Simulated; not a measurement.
A set of 12 reactions (ligand exchange), with CCSD(T)/CBS values in kJ/mol:

```csv
reaction,ΔE
`N[Si](O)([SiH3])[SiH3]` + NH₃ → `N[Si](N)([SiH3])[SiH3]` + H₂O,41.2
`BN(C)[SiH2]S` + `[OH][AlH2]` → `[AlH2][O][SiH2]S` + `BNC`,-83.7
`B[SiH]([SiH3])Cl` + `CNC` → `CN(C)[SiH]([SiH3])Cl` + BH₃,-77.0
`CO[Si](F)(Cl)SC` + CH₃NH₂ → `CN[Si](F)(Cl)OC` + CH₃SH,-13.6
`O[SiH2][SiH2]Cl` + `[SH][GeH3]` → `O[SiH2][S][GeH3]` + `[SiH3]Cl`,-82.7
`NCC[SiH2]F` + `N[SiH](O)F` → `O[SiH](F)N[SiH2]F` + `CCN`,-76.6
`OC[B](Cl)[GeH3]` + HCl → `Cl[B](Cl)[GeH3]` + CH₃OH,-84.4
`OB(O)c1ccsc1` + HBr → `OB(O)Br` + `c1ccsc1`,-50.2
`[OH][Al]([Cl])[Cl]` + CH₃SH → `C[S][Al]([Cl])[Cl]` + H₂O,23.0
`C[SiH](F)[SiH2]N` + H₂S → `C[SiH](F)[SiH2]S` + NH₃,-20.3
`N[SiH]([AlH2])[SiH3]` + `[OH][Sc]([F])[Cl]` → `[F][Sc]([Cl])[O][SiH3]` + `N[SiH2][AlH2]`,-111.1
`CB(S)CF` + H₂S → `CB(S)S` + `CF`,-72.9
```

Computed with an electronic-structure code on PBE0-D4/def2-TZVP structures; ΔE is electronic, products minus reactants. CCSD(T)/CBS adds triple-zeta CCSD(T) − MP2 to the extrapolated MP2 energy (def2 sets, frozen cores). This one scheme is used for every species. Functionals use def2-TZVPP. B3LYP here is the variant with VWN-RPA as its local correlation; programs differ in this. For Br, Ge, Sc outer-core shells are correlated without core-valence functions, which leaves a few kJ/mol of doubt a bond. Scalar relativity is left out up to krypton. One conformer a species, not always the lowest.

(1) Give the mean, mean absolute and largest difference (level minus CCSD(T)/CBS, kJ/mol) for: r2SCAN-D4, PBE0-D4, ωB97X-V, B2PLYP, PBE, r2SCAN, B3LYP, MP2/def2-TZVPP, CCSD/def2-TZVPP, CCSD(T)/def2-TZVPP, HF/def2-QZVPP, SCS-MP2/def2-QZVPP, MP2/CBS(def2), CCSD/CBS(def2). (An estimate is asked.)

The largest T1 diagnostic in the set is 0.016, for `[OH][Sc]([F])[Cl]` (customary mark 0.02).

CCSD(T)/CBS is a level of theory with its own doubt, and the functionals carry their triple-zeta basis error, so these figures describe this set and don't rank the functionals.

## Answers

(1) The calculation gave: 
```tsv
level	mean	mean absolute	largest
r2SCAN-D4	2.3	3.8	11.0
PBE0-D4	3.5	5.6	21.7
ωB97X-V	2.5	3.1	6.6
B2PLYP	0.4	4.0	11.0
PBE	6.6	8.5	28.2
r2SCAN	2.4	4.6	12.3
B3LYP	2.6	6.4	14.0
MP2/def2-TZVPP	-2.7	3.9	-11.4
CCSD/def2-TZVPP	1.0	3.6	9.7
CCSD(T)/def2-TZVPP	1.1	1.9	5.9
HF/def2-QZVPP	-4.3	12.3	-33.1
SCS-MP2/def2-QZVPP	-3.0	4.9	-12.8
MP2/CBS(def2)	-3.8	4.9	-11.4
CCSD/CBS(def2)	-0.1	2.2	-4.5
```

Wall-clock times of runs on species here (2 to 16 atoms): PBE0-D4/def2-TZVPP single point (44 runs), 0.2 to 17 s each on 2 to 8 threads, plus one NVIDIA H100 GPU for 6 of the runs; wB97X-V/def2-TZVPP single point (44 runs), 0.45 to 26 s each on 2 to 8 threads, plus one NVIDIA H100 GPU for 6 of the runs; CCSD(T)/def2-TZVPP single point (44 runs), 0.25 s to 15 min each on 2 to 8 threads, plus one NVIDIA H100 GPU for 9 of the runs; PBE0-D4/def2-TZVP vibrational analysis (31 runs), 0.8 s to 9.1 min each on 2 to 8 threads, plus one NVIDIA H100 GPU for one of the runs. They ran on various AMD EPYC, Arm Neoverse and Intel Xeon processors (where recorded). Some hosts and some GPUs were shared, and the program was a development build.
